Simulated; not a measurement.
A set of 12 reactions (silylene extrusion), with CCSD(T)/CBS values in kJ/mol:

```tsv
reaction	ΔE
`FBOC[SiH3]` → `COBF` + `[SiH2]`	218.5
`O[SiH](O)[SiH2]Cl` → `O[Si]O` + `[SiH3]Cl`	115.7
`N[SiH](F)BCl` → `NBCl` + `F[SiH]`	113.5
`[CH3][Al]([OH])[SiH2]O` → `[CH3][AlH][OH]` + `O[SiH]`	172.0
`CS[SiH]([SiH3])[CH2][InH2]` → `[SiH3][CH2][InH2]` + `CS[SiH]`	206.3
`C[SiH2]C=O` → `C=O` + `C[SiH]`	219.4
`C[SiH2]BN` → `BN` + `C[SiH]`	213.6
`N[SiH2][SiH](F)S` → `N[SiH3]` + `F[Si]S`	142.4
`Br[SiH](Br)Br` → Br₂ + `[SiH]Br`	469.5
`O[SiH](O)/C=C/[SiH3]` → `O/C=C/[SiH3]` + `O[SiH]`	350.1
`BN(C)[SiH2]C` → `BNC` + `C[SiH]`	275.9
`C[SiH2]C(F)(F)F` → `FC(F)F` + `C[SiH]`	208.8
```

Isolated molecules relaxed with PBE0-D4/def2-TZVP; ΔE leaves out vibrations. CBS: MP2 limit from def2 TZ/QZ plus the TZ coupled-cluster correction, frozen cores. This one scheme is used for every species. Double bonds are as drawn, so ΔE can hold a change between cis and trans. DFT in def2-TZVPP. B3LYP here is the variant with VWN-RPA as its local correlation; programs differ in this. Elements past krypton have def2 core potentials. For Br, In outer-core shells are correlated without core-valence functions, which leaves a few kJ/mol of doubt a bond. Scalar relativity is left out up to krypton. Each species was taken in one conformer, which may not be the lowest. Close contacts that the SMILES don't draw, and that count in the energies: In···S 2.82 Å in `CS[SiH]([SiH3])[CH2][InH2]`.

**Question.** Give the mean, mean absolute and largest difference (level minus CCSD(T)/CBS, kJ/mol) for: PBE-D4, PBE0-D4, B3LYP-D4, ωB97X-V, B2PLYP, PBE, r2SCAN, PBE0, B3LYP, MP2/def2-TZVPP, SCS-MP2/def2-TZVPP, MP2/def2-QZVPP, SCS-MP2/def2-QZVPP, CCSD/CBS(def2). (Best estimate.)

**Answer.** The program gave:
| level | mean | mean absolute | largest |
| --- | --- | --- | --- |
| PBE-D4 | -3.0 | 9.2 | -30.9 |
| PBE0-D4 | 8.3 | 10.0 | 17.2 |
| B3LYP-D4 | -9.6 | 9.6 | -28.4 |
| ωB97X-V | 7.1 | 7.9 | 14.1 |
| B2PLYP | -12.4 | 12.4 | -29.4 |
| PBE | -13.5 | 13.7 | -41.6 |
| r2SCAN | 11.3 | 11.6 | 18.9 |
| PBE0 | -1.0 | 7.6 | -19.4 |
| B3LYP | -26.3 | 26.3 | -50.7 |
| MP2/def2-TZVPP | 8.9 | 8.9 | 28.0 |
| SCS-MP2/def2-TZVPP | -3.1 | 4.3 | -12.5 |
| MP2/def2-QZVPP | 13.2 | 13.2 | 33.6 |
| SCS-MP2/def2-QZVPP | 1.4 | 3.8 | 8.6 |
| CCSD/CBS(def2) | -3.2 | 3.2 | -7.0 |

The largest T1 diagnostic in the set is 0.016, for `O[SiH]` (customary mark 0.02).

CCSD(T)/CBS is a level of theory with its own doubt, and the functionals carry their triple-zeta basis error, so these figures describe this set and don't rank the functionals.

Wall times of runs on species here (2 to 17 atoms): PBE-D4/def2-TZVPP single point (32 runs), 0.3 to 63 s each on 2 to 4 threads, plus one NVIDIA H100 GPU for 2 of the runs; wB97X-V/def2-TZVPP single point (32 runs), 0.7 to 22 s each on 2 to 4 threads, plus one NVIDIA H100 GPU for 2 of the runs; PBE0-D4/def2-TZVP relaxation (32 runs), 1.1 s to 3 min each on 2 to 4 threads, plus one NVIDIA H100 GPU for 3 of the runs; PBE0-D4/def2-TZVP vibrational analysis (25 runs), 0.9 s to 3.4 min each on 2 to 4 threads. They ran on various AMD EPYC, Arm Neoverse and Intel Xeon processors (where recorded). Some hosts and some GPUs were shared, so the times are rough. The program was a development build.
